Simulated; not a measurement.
H4Al2Br2, singlet, at a GFN2-xTB geometry (such geometries of metal compounds can be far from the true shape); the program with HF/def2-SVP.

The program was given this input:
Input:
```yaml
crystal:
  periodic: [false, false, false]
  atoms:
    - {symbol: Al, position_ang: [1.64227648, 0.01034477, 0.00404485]}
    - {symbol: Al, position_ang: [-1.64222018, -0.01035584, -0.01417910]}
    - {symbol: Br, position_ang: [-0.01129434, 1.79173184, 0.00034362]}
    - {symbol: H, position_ang: [2.30932075, 0.01610151, 1.38494013]}
    - {symbol: H, position_ang: [2.31132164, 0.01300120, -1.37615828]}
    - {symbol: Br, position_ang: [0.01126808, -1.79172667, 0.00438368]}
    - {symbol: H, position_ang: [-2.32456560, -0.01310367, 1.35922913]}
    - {symbol: H, position_ang: [-2.29588952, -0.01603586, -1.40172127]}
basis:
  gaussian:
    orbitals: def2-SVP
hamiltonian:
  xc: hf
```

Q: Write the output that the program gives for this input, abridged.

A: 
```
Functional definition: HF
1126 factors; integrals over basis functions are off by at most 1.2e-3 eV
mean field evaluation 1: about -153208.7467 eV, gradient 1.4e1 eV
mean field evaluation 2: about -153208.7652 eV, gradient 1.4e1 eV
mean field evaluation 4: about -153209.7359 eV, gradient 1.6e0 eV
mean field evaluation 8: about -153209.7467 eV, gradient 1.4e-4 eV
mean field -153209.74668006 eV, -5630.3543411960 hartree, gradient 6.8e-6 eV, S^2 0.000000; 0 other end points of the search recorded, 0 dependent functions left out
reference -153209.74668006 eV, -5630.3543411960 hartree; 50, 50 occupied and 70, 70 virtual orbitals, 1126 factors
Total energy: -153209.74668006 eV, -5630.3543411960 hartree
```
